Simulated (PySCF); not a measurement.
The numbers are results of PBE-D3(BJ)/def2-TZVP // PBE0-D4/def2-SVP (PySCF 2.14.0), not measurements. Isolated molecules, 0 K electronic values unless said otherwise. One relaxed conformer stands for a flexible species; it need not be the lowest. Excitations are Tamm–Dancoff values on a coarser integration grid. The basis has no diffuse functions, so Rydberg states are missing or too high.

Reference species (SMILES): `COc1ccc2cccc-2cc1` (C–O–C–C torsion 0°) (neutral, multiplicity 1).

* **HOMO–LUMO gap**: 2.29 eV
* **brightest of the four lowest singlets (TDA)**: 5.09 eV
* **HOMO**: -4.75 eV
* **S1–T1 gap (TDA)**: 0.35 eV

Changed species: `COc1cc2cccccc-2c1` (C–O–C–C torsion 0°).

Problem. Give the shifts of the HOMO–LUMO gap, brightest of the four lowest singlets (TDA), HOMO and S1–T1 gap (TDA).

Solution. the HOMO–LUMO gap rises by 0.09 eV, to 2.38 eV; the brightest of the four lowest singlets (TDA) increases by 0.09 eV, to 5.18 eV; the HOMO falls by 0.13 eV, to -4.88 eV; the S1–T1 gap (TDA) rises by 0.09 eV, to 0.44 eV.
